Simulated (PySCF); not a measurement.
Isomers of C6H4F4, mass 152.025 u with the commonest isotopes. Level of theory: PySCF, PBE0-D3(BJ)/def2-SVP geometry optimisation, gas phase. One conformer each, none proved a minimum here; rigid rotors.

Question: Order these by radius of gyration √(Σ m r²/M), largest first.
A. `[F:1][C:2]1=[CH:3][CH2:4][C@@H:5]1[C:6]([F:7])=[C:8]([F:9])[F:10]` with C4–C5–C6–F7 -51°
B. `FC1=C(C(F)(F)F)C=CC1`
C. `[CH2:1]=[CH:2]/[C:3](=[CH:4]/[F:5])[C:6]([F:7])=[C:8]([F:9])[F:10]` with C1–C2–C3–C4 176°, C2–C3–C6–F7 -46°

Answer: A (2.234 Å), C (2.141 Å), B (2.053 Å).

Question: Order these by dipole moment, largest first.
A. `[CH2:1]=[CH:2]/[C:3](=[CH:4]/[F:5])[C:6]([F:7])=[C:8]([F:9])[F:10]` with C1–C2–C3–C4 176°, C2–C3–C6–F7 -46°
B. `FC1=C(C(F)(F)F)C=CC1`
C. `[F:1][C:2]1=[CH:3][CH2:4][C@@H:5]1[C:6]([F:7])=[C:8]([F:9])[F:10]` with C4–C5–C6–F7 -51°

Answer: B (3.37 D), A (2.13 D), C (1.98 D).

Question: Order these by rotational constant A, largest first.
A. `[CH2:1]=[CH:2]/[C:3](=[CH:4]/[F:5])[C:6]([F:7])=[C:8]([F:9])[F:10]` with C1–C2–C3–C4 176°, C2–C3–C6–F7 -46°
B. `FC1=C(C(F)(F)F)C=CC1`
C. `[F:1][C:2]1=[CH:3][CH2:4][C@@H:5]1[C:6]([F:7])=[C:8]([F:9])[F:10]` with C4–C5–C6–F7 -51°

Answer: C (2363 MHz), B (2146 MHz), A (1596 MHz).

```tsv
SMILES	point group	Ia (u·Å²)	Ib (u·Å²)	Ic (u·Å²)	κ	μa (D)	μb (D)	μc (D)
FC1=C(C(F)(F)F)C=CC1	C1	235.48	450.82	595.41	-0.58	3.25	0.87	0.01
FC1=CC[C@@H]1C(F)=C(F)F	C1	213.86	647.48	656.46	-0.99	0.87	0.43	1.72
C=C/C(=C/F)C(F)=C(F)F	C1	316.67	433.24	644.00	-0.06	1.75	1.00	0.71
```

Cost: 3 timed runs behind this (PBE0-D3(BJ)/def2-SVP geometry optimisation; inputs of 14 atoms) took 62 s to 2.4 min of wall time each, on one thread of Arm Neoverse V1 or Arm Neoverse V2 (where recorded). Some hosts were shared, so the times are rough.
